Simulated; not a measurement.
System: N₂O₂, net charge 0, singlet state. 
Structure (B3LYP-D3(BJ)/def2-TZVP minimum search):
```
N
O 1 1.1464
N 1 1.9797 2 101.09
O 3 1.1464 1 101.09 2 0.00
```

Question: Give the harmonic wavenumbers at B3LYP-D3(BJ)/def2-TZVP (finite differences of forces, unscaled).

Answer: 238, 300, 407, 722, 1768, 1947 cm⁻¹. Zero-point energy 7.7 kcal/mol.

Question: From these and the geometry, give the ideal-gas thermochemistry at 298.15 K and 1 atm (rigid rotor, harmonic oscillator).

Answer: Point group C2v, rotational symmetry number 2. Rotational constants 26.73, 6.8, 5.421 GHz. S(trans) 38.20, S(rot) 21.93, S(vib) 4.46, S(elec, spin only) 0.00, S 64.6 cal/(mol K). H(298) - H(0) 3.21 kcal/mol; G - E(el) -8.4 kcal/mol.
